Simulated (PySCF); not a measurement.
NMR parameters of Ti(N(SiMe3)2)Cl3

Ti(N(SiMe3)2)Cl3, C6H18Cl3NSi2Ti, point group C1.

Bonds: Ti1-N2, Ti1-Cl29, Ti1-Cl30, Ti1-Cl31, N2-Si3, N2-Si7, Si3-C4, Si3-C5, Si3-C6, Si7-C8, Si7-C9, Si7-C10. C4 carries H11, H12, H13; C5 carries H14, H15, H16; C6 carries H17, H18, H19; C8 carries H20, H21, H22; C9 carries H23, H24, H25; C10 carries H26, H27, H28.

GIAO calculations in PySCF 2.14 on the PBE0-D3(BJ)/def2-SVP structure: isolated species, non-relativistic, equivalent atoms averaged; basis pcSseg-1 (pcSseg-2 on Ti).

Problem. Give the isotropic shieldings (ppm) with B3LYP, PBE, PBE0.

Solution. 
| atoms | environment | B3LYP | PBE | PBE0 |
| --- | --- | --- | --- | --- |
| Ti1 | Ti bonded to 3 Cl, N | -921 | -927 | -856 |
| Cl29/Cl30/Cl31 | chlorine bonded to Ti | 207 | 204 | 246 |
| Si3/Si7 | silicon bonded to 3 C, N | 324.0 | 318.5 | 337.3 |
| N2 | nitrogen bonded to 2 Si, Ti | -157.4 | -121.4 | -148.0 |
| C4/C5/C6/C8/C9/C10 | carbon bonded to Si, 3 H | 173.5 | 173.8 | 178.7 |
| H11/H12/H13/H14/H15/H16/H17/H18/H19/H20/H21/H22/H23/H24/H25/H26/H27/H28 | hydrogen on a carbon bonded to Si | 30.84 | 30.61 | 30.72 |
| HOMO–LUMO gap (eV) | – | 4.64 | 2.93 | 5.09 |

Problem. And the chemical shifts, against references computed in the same way?

Solution. 
| atoms | nucleus, reference | B3LYP | PBE | PBE0 |
| --- | --- | --- | --- | --- |
| Ti1 | ⁴⁹Ti, TiCl4 | -80 | -60 | -84 |
| Cl29/Cl30/Cl31 | ³⁵Cl, HCl | 723 | 729 | 698 |
| Si3/Si7 | ²⁹Si, TMS | 13.9 | 16.1 | 14.7 |
| N2 | ¹⁵N, NH3 | 420.9 | 386.4 | 413.6 |
| C4/C5/C6/C8/C9/C10 | ¹³C, TMS | 5.7 | 6.3 | 5.7 |
| H11/H12/H13/H14/H15/H16/H17/H18/H19/H20/H21/H22/H23/H24/H25/H26/H27/H28 | ¹H, TMS | 0.54 | 0.58 | 0.55 |

Problem. Which part of the shielding of Ti1 depends on the functional?

Solution. Diamagnetic: B3LYP 1610, PBE 1612, PBE0 1610 ppm; paramagnetic: B3LYP -2531, PBE -2539, PBE0 -2466 ppm. The diamagnetic part, set mainly by inner electrons, hardly moves; the paramagnetic part goes with low-lying magnetically allowed excitations and carries the spread.

The averaged Cl atoms aren't alike in the static structure (σ from 142 to 251 ppm); the average presumes fast exchange among these sites. Experimental scales use liquid or dissolved standards, which lie at an offset from isolated NH3 (liquid NH3: subtract about 20 ppm). Unscaled 15N shifts of sp2 nitrogen often come out too high even then, by a few to some tens of ppm.

Wall times with 31 atoms in the input: B3LYP/pcSseg-1 Ti:pcSseg-2 NMR shielding, 3 min; PBE/pcSseg-1 Ti:pcSseg-2 NMR shielding, 3.8 min; PBE0/pcSseg-1 Ti:pcSseg-2 NMR shielding, 6 min. They ran on 2 threads of Intel Xeon Platinum 8259CL. This isn't a like-for-like benchmark. The hosts were shared with other jobs.
